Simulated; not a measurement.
Values are calculated unless marked as measured or tabulated.
Fractional charge and spin in the 6p shell of rutherfordium: the spin-up occupation runs from 2 to 3 and the spin-down occupation from 2 to 3; the fullest corner is Rf3+, [Hg] 5f14 7s(up 0.5, down 0.5) 6p(up 3, down 3). Level of theory: scalar-relativistic Kohn-Sham, PBEsol, spin-polarised, spherical densities, finite nucleus; Fermi nuclear charge, rms radius of each element as measured or else 0.836 A^(1/3) + 0.57 fm (a radial shooting solver on a logarithmic mesh with Libxc functionals). Energy (eV) minus the two flat planes that join the four corners (they meet along the diagonal where the two added fractions sum to one electron); zero is where a piecewise linear energy would lie.

down \ up       2    2.25     2.5    2.75       3
2           0.000  -1.362  -1.812  -1.356   0.000
2.25       -1.362  -1.760  -1.253   0.151  -1.309
2.5        -1.812  -1.253   0.202  -1.210  -1.740
2.75       -1.356   0.151  -1.210  -1.691  -1.301
3           0.000  -1.309  -1.740  -1.301   0.000

Corners above the fullest one (they belong to Rf4+ and the next ion): (up 3, down 2) 68.338 eV, (up 2, down 3) 68.338 eV, (up 2, down 2) 151.70 eV. With half an added electron in each spin the energy lies 0.202 eV from the planes, and with half an added electron in spin up alone -1.812 eV. The planes are only a guide here: the flat-plane condition holds for ground states with one frontier orbital, while this shell lies below other occupied shells, so the corners above the fullest one are inner-hole states and not the ground states of those ions.

Run times: 15 timed runs behind this took 0.38 to 0.39 s of wall time each (median 0.38 s), on one thread (processor not recorded).
